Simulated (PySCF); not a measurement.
# Static response to an electric field

Compound: Cu(SMe2)(SH), C2H7CuS2 (singlet state).
Structure used (PBE0-D3(BJ)/def2-SVP), in Å, numbered top down from 1:
```
atom  x, y, z in Å
Cu1   -0.6699   -0.3466   -1.6036
S2    -0.6054   -0.3307    0.6090
C3    -0.2842    1.3998    1.0250
C4     0.9926   -1.0754    1.0130
H5     0.5722    1.7892    0.4583
H6    -0.1068    1.4952    2.1057
H7    -1.1858    1.9647    0.7530
H8     1.8032   -0.6022    0.4429
H9     1.1777   -0.9903    2.0932
H10    0.9265   -2.1364    0.7385
S11   -0.6471   -0.3249   -3.7454
H12   -1.8576   -0.9251   -3.8386
```

Level: wB97X-D/def2-SVPD (PySCF), static field, nuclei fixed, core orbitals frozen in the response. The polarisability tensor in these axes (au):

```
x    80.71  -4.80   7.32
y    -4.80  87.54   3.60
z     7.32   3.60 115.02
```

Question: What are the eigenvalues, a third of the trace, and Δα (Δα² = ½Σ(αi − αj)² over the three pairs)?

Answer: Principal values 76.50, 90.02 and 116.75 au; mean 94.42 au = 13.99 Å³ = 15.57 × 10⁻⁴⁰ C²·m²/J; Δα = 35.48 au (38 % of the mean).

Question: What is the dipole moment, and where does it point?

Answer: (1.41, 0.69, 7.90) D, 8.06 D in size, pointing from the negative to the positive side. Measured along this direction, the outermost atoms are H12 at the negative end and H9 and H6 at the positive end.

Question: Find the Langevin capture rate constant for H3+ (3.023 u) meeting this molecule (157.929 u), k = 2.342 × 10⁻⁹ cm³/s × √(α in Å³ / reduced mass in u).

Answer: The reduced mass is 2.97 u, so k = 5.09 × 10⁻⁹ cm³/s. The formula leaves out the permanent dipole, which adds to the capture rate.

Question: Give the principal axes and the span of the nuclei along them.

Answer: Largest value along (0.19, 0.09, 0.98), where the nuclei span 6.36 Å; middle along (-0.46, 0.89, 0.01), 4.61 Å; least along (0.87, 0.45, -0.21), 2.44 Å. The response follows the extents in order.

Question: Orientational against electronic polarisability at 500 K (dilute gas, rigid molecules)?

Answer: In Gaussian units μ²/3kT = 313.50 Å³ against 13.99 Å³, a ratio of 22.41; the Debye molar polarisation (4π/3)N_A(α + μ²/3kT) is 826.1 cm³/mol, leaving out the vibrational part.

Question: Refractivity n − 1 of an ideal gas of it at 273.15 K and 1 atm, from the electronic α?

Answer: N = p/kT = 2.6868 × 10¹⁹ cm⁻³, so n − 1 = 2π × N × 13.99 × 10⁻²⁴ cm³ = 2362 × 10⁻⁶ at long wavelengths, for an ideal gas.

Question: Estimate the molar refractivity from the static electronic polarisability.

Answer: Lorentz–Lorenz: R = (4π/3)N_A α = 2.5225 cm³/(mol·Å³) × 13.99 Å³ = 35.3 cm³/mol, in the limit of long wavelengths.

Isolated species at its PBE0-D3(BJ)/def2-SVP geometry, gas phase.

The TDDFT wB97X-D/def2-SVPD run behind this (12 atoms in its input) needed 48 s of wall time on one thread of Arm Neoverse V2, with a peak memory of 0.88 GiB. The host was shared with other jobs, which can slow a run.
